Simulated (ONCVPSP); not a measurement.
## Cutoff test, americium, ONCV

```json
{
 "Element": "americium",
 "Generator": "ONCVPSP 4.0.1",
 "Type": "optimised norm-conserving Vanderbilt (ONCV)",
 "Functional": "LDA (Perdew-Zunger)",
 "Relativity": "scalar-relativistic",
 "Frozen core": "[Xe] 4f14 5d10 5f7",
 "Valence charge": "10",
 "Reference configuration": "6s2 6p6 7s0.5 (charge +1.5)",
 "Partial waves": "6s+7s: rc 2.10 bohr, ncon 4, nbas 8, qcut 4.9 1/bohr, 2 projectors; 6p: rc 1.65 bohr, ncon 5, nbas 9, qcut 5.3 1/bohr, 2 projectors, debl 0.5 Ha; d scattering state at 0.05 Ha: rc 1.85 bohr, ncon 4, nbas 8, qcut 5.4 1/bohr, 2 projectors, debl 3 Ha",
 "Local potential": "polynomial inside 1.45 bohr (lpopt 5, dvloc0 0 Ha)",
 "Core correction": "none"
}
```

In the p channel the program set the typed energies aside and used -1.212, 0.250 Ha.

For each optimised wave give the share of its norm inside rc, the residual kinetic energy above qcut (Ha) and the cutoffs (Ha) for errors of 10, 1, 0.1 and 0.01 mHa per electron.

```json
{"wave": "6s", "norm inside rc": "0.934", "residual KE": "1.4e-04", "10 mHa": "7.6", "1 mHa": "10.1", "0.1 mHa": "14.2", "0.01 mHa": "39.5"}
{"wave": "7s", "norm inside rc": "0.075", "residual KE": "1.3e-04", "10 mHa": "6.5", "1 mHa": "9.8", "0.1 mHa": "12.4", "0.01 mHa": "31.8"}
{"wave": "6p", "norm inside rc": "0.480", "residual KE": "2.2e-03", "10 mHa": "11.2", "1 mHa": "17.5", "0.1 mHa": "55.5", "0.01 mHa": "83.8"}
{"wave": "p projector 2", "norm inside rc": "0.110", "residual KE": "2.1e-03", "10 mHa": "10.0", "1 mHa": "27.8", "0.1 mHa": "110.5", "0.01 mHa": "126.6"}
{"wave": "d projector 1", "norm inside rc": "0.084", "residual KE": "1.0e-05", "10 mHa": "3.6", "1 mHa": "5.3", "0.1 mHa": "11.0", "0.01 mHa": "14.8"}
{"wave": "d projector 2", "norm inside rc": "0.096", "residual KE": "3.6e-03", "10 mHa": "7.9", "1 mHa": "59.2", "0.1 mHa": "89.5", "0.01 mHa": "113.6"}
```

The occupied waves need 17 Ha and 56 Ha for 1 and 0.1 mHa. Note: ghosts flagged at negative energy: s at -14.9 eV; GHOST(+) flagged for p at 94.9 eV, d at 164.7 eV. A true bound ghost makes a file unfit for plane-wave use.

The ONCVPSP run behind this took 4.6 s of wall time on one thread (processor not recorded).
